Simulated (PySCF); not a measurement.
# Telling isomers of C7H9P apart by NMR

[PySCF 2.14.0 with density-fitted response routines: shieldings: GIAO PBE0/pcSseg-1; geometry: GFN2-xTB; non-relativistic Hamiltonian; one averaged value for each set of equivalent atoms; single conformer; isolated molecule]

References, each an isolated molecule treated in the same way: 1H, 13C against TMS. Splittings of carbon signals by F and P are missing where no couplings were computed. Where no couplings were computed, multiplicities follow the n + 1 count of equivalent neighbours, and m marks all less simple cases (inequivalent or close neighbours, rings, F or P nearby). Shifts are as computed. Against solution values, carbons near 30 ppm lie about +3 ppm off and those near 130 ppm about +5 ppm. Of 1211 compounds with measured shifts, 218 miss one by over three times the rms of a fit or turn the order of signals round; such compounds aren't used in these exercises.

(1) Tabulate the signals of `C=Cc1c[pH]cc1C`, `c1ccp(C2CC2)c1`, `C/C=C/p1cccc1`, `Cc1cpcc(C)c1`, `C=CP1C=CCC=C1` and their relative energies.

(2) What is the quickest way to tell C/C=C/p1cccc1 from C=CP1C=CCC=C1?

(3) What is the quickest way to tell C=Cc1c[pH]cc1C from c1ccp(C2CC2)c1?

(4) What is the quickest way to tell c1ccp(C2CC2)c1 from Cc1cpcc(C)c1?

## Answers

(1) 
```tsv
SMILES	carbon types	δC	δH	E rel. (kcal/mol)
C=Cc1c[pH]cc1C	2×C 3×CH 1×CH2 1×CH3	157.6, 155.8, 136.0, 134.8, 134.4, 122.5, 20.6	7.35 (m, 1H), 6.83 (m, 1H), 6.52 (m, 1H), 6.27 (m, 1H), 5.64 (m, 1H), 5.11 (m, 1H), 2.37 (s, 3H)	32.6
c1ccp(C2CC2)c1	5×CH 2×CH2	147.8, 144.1, 11.6, 5.7	7.22 (m, 2H), 7.15 (m, 2H), 0.77 (m, 2H), 0.60 (m, 2H), 0.22 (m, 1H)	37.9
C/C=C/p1cccc1	6×CH 1×CH3	156.7, 148.5, 145.1, 131.6, 24.9	7.23 (m, 2H), 6.96 (m, 2H), 6.73 (m, 1H), 5.21 (m, 1H), 2.00 (d, 3H)	32.9
Cc1cpcc(C)c1	2×C 3×CH 2×CH3	161.2, 148.1, 136.3, 28.3	8.78 (m, 2H), 7.46 (m, 1H), 2.64 (s, 6H)	0.0
C=CP1C=CCC=C1	5×CH 2×CH2	148.6, 138.4, 138.1, 136.3, 32.8	6.67 (m, 1H), 6.49 (m, 2H), 6.37 (m, 2H), 6.29 (m, 1H), 6.20 (m, 1H), 2.82 (m, 2H)	41.7
```

Energies are electronic energies at PBE0/pcSseg-1 on these geometries, without zero-point or thermal terms, each for the one conformer computed, which needn't be the lowest.

(2) Both give the same number of carbon signals, but DEPT or the intensities differ. The first has an allylic methyl carbon (CH3) at 24.9 ppm, the second a terminal =CH2 carbon at 138.4 ppm. Their most deshielded carbons lie at 156.7 and 148.6 ppm. In the proton spectra the most deshielded non-exchanging signals are 7.23 (m, 2H) and 6.67 (m, 1H).

(3) Count the carbon signals: 7 against 4. The first has a unsaturated ring carbon (C) at 157.6 ppm, the second a three-membered-ring carbon (CH) at 11.6 ppm. Their most deshielded carbons lie at 157.6 and 147.8 ppm.

(4) Both give the same number of carbon signals, but DEPT or the intensities differ. The first has a three-membered-ring carbon (CH) at 11.6 ppm, the second a substituted aromatic carbon (C) at 148.1 ppm. Their most deshielded carbons lie at 147.8 and 161.2 ppm. In the proton spectra the most deshielded non-exchanging signals are 7.22 (m, 2H) and 8.78 (m, 2H).

Timing: 5 timed runs behind this (PBE0/pcSseg-1 NMR shielding; inputs of 17 atoms) took 23 s to 2 min of wall time each (median 30 s), on one thread of Arm Neoverse V2 (where recorded). Some hosts were shared with other jobs.
